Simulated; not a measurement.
The numbers below are computed, except where a source is named.
Correlation energies from several functionals, in hartree. Species: Rn [Rn]; Ag+ [Kr] 4d10; Be [He] 2s2. Level of theory: non-relativistic Kohn-Sham, PBE, spin-polarised, spherical densities, point nucleus (a radial shooting solver on a logarithmic mesh with Libxc functionals). Every spin shell is full or empty, so the densities are truly spherical. Functionals are evaluated on that one density, not self-consistently.

functional	Rn	Ag+	Be
PW92	-8.9914	-4.4112	-0.22437
VWN5	-9.0269	-4.4307	-0.22511
PZ	-9.0018	-4.4089	-0.22410
Chachiyo	-8.8947	-4.3520	-0.21918
PBEsol	-5.9524	-2.7794	-0.10441
P86	-5.9824	-2.7783	-0.093238
AM05	-8.4811	-4.1064	-0.19651
revTPSS	-5.3668	-2.4879	-0.092460
r2SCAN	-5.3655	-2.4629	-0.083600
B95	-6.6063	-2.9810	-0.092817
Tao-Mo	-5.2043	-2.3718	-0.064375

Cost: 3 timed runs behind this needed 0.14 to 0.43 s of wall time each, on one thread of Arm Neoverse N1. The hosts were shared with other jobs.
